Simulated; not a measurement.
Task: These are the eigenvalues of the occupied orbitals of an atom or ion with whole-number occupations (eV). All-electron calculation, scalar-relativistic Kohn-Sham, BLYP, spin-unpolarised, spherical densities, finite nucleus; Fermi nuclear charge, rms radius of each element as measured or else 0.836 A^(1/3) + 0.57 fm. Program: a radial shooting solver on a logarithmic mesh with Libxc functionals.

1s: -157665.2
2s: -30990.02
2p: -24423.01
3s: -8126.795
3p: -6352.113
3d: -5098.093
4s: -2220.219
4p: -1643.785
4d: -1165.868
4f: -695.2012
5s: -531.9229
5p: -344.6206
5d: -177.6147
6s: -85.3786
6p: -41.5459
5f: -25.6384
7s: -12.4098
6d: -9.3024

Which element is it, and in what charge state? The configuration may be excited.

Result: Z = 104, rutherfordium, charge +1: Rf+ in [Rn] 5f14 6d1 7s2. The list shows which subshells hold electrons but not how many an open one holds; the 1s level, -5794.1 hartree, gives Z - s = 107.6 by -(Z - s)^2/2, which with screening and relativity narrows Z to a few neighbours, and the depths of the outer levels then fix element, charge and occupations together.

Time and hardware: the calculation behind this took 0.19 s of wall time on one thread (processor not recorded).
